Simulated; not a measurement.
Values are calculated unless marked as measured or tabulated.
Isoelectronic series with 4 electrons, each ion in its NIST ground configuration. Code: a radial shooting solver on a logarithmic mesh with Libxc functionals. Model: Dirac Kohn-Sham, PBE, spin-unpolarised, spherical densities, finite nucleus; Fermi nuclear charge, rms radius of each element as measured or else 0.836 A^(1/3) + 0.57 fm. Total energies (hartree) and orbital eigenvalues (hartree):

ion     configuration  E (hartree)      2s1/2      1s1/2
Rf100+       [He] 2s2  -16251.9041  -1625.386  -6347.999
Db101+       [He] 2s2  -16652.9183  -1667.647  -6503.444
Sg102+       [He] 2s2  -17062.7950  -1710.934  -6662.222
Bh103+       [He] 2s2  -17481.8322  -1755.286  -6824.440
Hs104+       [He] 2s2  -17910.6015  -1800.763  -6990.314
Mt105+       [He] 2s2  -18347.9667  -1847.281  -7159.377
Ds106+       [He] 2s2  -18795.7690  -1895.014  -7332.352

Time and hardware: 7 timed runs behind this took 0.04 to 0.05 s of wall time each (median 0.05 s), on one thread (processor not recorded).
